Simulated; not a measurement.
Am+, 94 electrons, occupied as [Rn] 5f7 7s1.

Calculated with a radial shooting solver on a logarithmic mesh with Libxc functionals: scalar-relativistic Kohn-Sham, r2SCAN, spin-unpolarised, spherical densities, finite nucleus; meta-GGA in the generalised Kohn-Sham scheme; Fermi nuclear charge, rms radius 5.9048 fm.

Energy parts (eV):
part                       energy
total                  -826393.77
kinetic                 984068.78
electron-nucleus      -2102572.30
Hartree                 305724.43
exchange-correlation    -13614.68

Orbitals (lengths in bohr, moments of r in powers of bohr; <r^-3> diverges for s and p1/2; r(90%) holds 90 % of the orbital's charge):
orbital,occ.,eigenvalue (eV),<r^4>,<r^-3>,<1/r>,r(90%)
1s,2,-125544.6,1.651e-07,-,130.0,0.0242
2s,2,-23808.97,0.00002223,-,30.69,0.0854
2p,6,-19562.10,0.00002091,54530,25.17,0.0840
3s,2,-6093.232,0.0007808,-,11.29,0.207
3p,6,-4919.360,0.0009551,13420,9.747,0.218
3d,10,-3945.680,0.0007423,1443,8.998,0.206
4s,2,-1594.322,0.01549,-,4.931,0.434
4p,6,-1210.056,0.02180,3591,4.310,0.474
4d,10,-837.8867,0.02720,354.7,3.890,0.503
4f,14,-450.4700,0.02984,80.20,3.547,0.515
5s,2,-363.6298,0.2718,-,2.237,0.885
5p,6,-243.4006,0.4497,869.8,1.925,1.01
5d,10,-119.6682,0.9055,71.34,1.608,1.20
5f,7,-8.6584,13.14,7.270,1.016,2.21
6s,2,-58.2836,6.813,-,0.9480,1.99
6p,6,-30.0212,17.50,133.0,0.7427,2.51
7s,1,-8.8186,385.2,-,0.3284,5.48

The highest occupied level is 5f at -8.658 eV. For comparison, the ionisation energy in NIST's Atomic Spectra Database is 11.7 eV (semi-empirical). In exact Kohn-Sham theory the highest level is minus the ionisation energy, but local and semilocal functionals leave it too shallow, through self-interaction and a potential that decays too fast; potentials with the right tail come closer. Summed over all electrons, <r^2> = 73.30 bohr^2, which gives a Langevin (diamagnetic) susceptibility term of -58.1 x 10^-6 cm^3/mol.

Beside tabulated values, note that spin-unpolarised runs miss the spin-polarisation part of the exchange energy of open shells, and scalar-relativistic runs lack spin-orbit coupling.

Run time: the run behind this took 0.37 s of wall time on one thread (processor not recorded).
